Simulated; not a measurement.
Two members of one family (Series W(NH)2X2), computed with an electronic-structure code in the gas phase; def2 core potentials for W, no spin–orbit coupling. Names give formal oxidation states. A dash marks a value that wasn't run or was left out as unsound. The structures are stationary points that may keep the symmetry of their start.

First: W(NH)2(NH2)2 (singlet, charge 0, PBE-D4/def2-SVP geometry).

```xyz
11

W    -0.0822   -0.1338   -0.1442
N    -1.7057   -0.8278    0.0596
H    -2.5248   -1.3953   -0.1761
N     0.8310   -0.6004   -1.5958
H     1.0107   -1.0783   -2.4836
N     0.9835   -0.7214    1.4081
H     1.9967   -0.8648    1.3941
H     0.5884   -0.9923    2.3132
N    -0.3085    1.8235   -0.2233
H    -1.0985    2.3324    0.1836
H     0.3095    2.4583   -0.7357
```

| level | HOMO (eV) | LUMO (eV) | gap (eV) | vertical triplet (eV) |
| --- | --- | --- | --- | --- |
| r2SCAN-D4/def2-TZVP | -5.63 | -1.05 | 4.58 | 4.10 |
| r2SCANh-D4/def2-TZVP | -6.11 | -0.74 | 5.37 | – |
| PBE0-D4/def2-SVP | -6.51 | -0.18 | 6.33 | – |
| PBE0-D4/def2-TZVP | -6.63 | -0.34 | 6.29 | 4.13 |
| PBE0-D4/def2-TZVPD | -6.72 | -0.50 | 6.22 | – |

Metal–donor distances: 4 × N 1.78 to 1.97 Å.

Second: W(NH)2(OMe)2 (singlet, charge 0, PBE-D4/def2-SVP geometry).

| atom | x (Å) | y (Å) | z (Å) |
| --- | --- | --- | --- |
| W1 | 0.0558 | -0.1822 | -0.1383 |
| N2 | 0.5211 | -1.8676 | 0.1461 |
| H3 | 0.8045 | -2.8228 | -0.0806 |
| N4 | 0.0133 | 0.1145 | -1.8849 |
| H5 | 0.0956 | -0.1204 | -2.8769 |
| O6 | 1.3471 | 0.9727 | 0.6492 |
| C7 | 2.6936 | 1.3390 | 0.4830 |
| H8 | 2.8927 | 1.6932 | -0.5542 |
| H9 | 3.3733 | 0.4836 | 0.7002 |
| H10 | 2.9351 | 2.1641 | 1.1876 |
| O11 | -1.6780 | 0.1167 | 0.5902 |
| C12 | -2.9882 | -0.3751 | 0.4652 |
| H13 | -3.3802 | -0.2222 | -0.5657 |
| H14 | -3.6494 | 0.1680 | 1.1746 |
| H15 | -3.0363 | -1.4614 | 0.7043 |

Question: Estimate the same table for the second.

Answer: 
| level | HOMO (eV) | LUMO (eV) | gap (eV) | vertical triplet (eV) |
| --- | --- | --- | --- | --- |
| r2SCAN-D4/def2-TZVP | -6.00 | -1.47 | 4.53 | 3.95 |
| r2SCANh-D4/def2-TZVP | -6.50 | -1.18 | 5.32 | – |
| PBE0-D4/def2-SVP | -7.00 | -0.69 | 6.31 | – |
| PBE0-D4/def2-TZVP | -7.05 | -0.80 | 6.25 | 3.91 |
| PBE0-D4/def2-TZVPD | -7.10 | -0.93 | 6.17 | – |

Metal–donor distances: 2 × N 1.77 Å, 2 × O 1.90 Å.

Wall times with 11 to 15 atoms in the input: PBE0-D4/def2-SVP single point (2 runs), 1.6 to 2.7 s each; PBE-D4/def2-SVP relaxation (2 runs), 6.5 to 12 s each; r2SCAN-D4/def2-TZVP single point (5 runs), 4.1 to 16 s each; r2SCANh-D4/def2-TZVP single point (3 runs), 4.7 to 21 s each; PBE0-D4/def2-TZVP single point (6 runs), 2.8 to 18 s each; PBE0-D4/def2-TZVPD single point (4 runs), 3.8 to 29 s each. They ran on 4 threads of Arm Neoverse V2. Launch command of the longest: `dft run in.yaml --threads 4 --pin off --events-out ev --progress --plain --max-ram 8704MiB`. Each time covers all that its run computed. The hosts were shared with other jobs. The program was a development build.
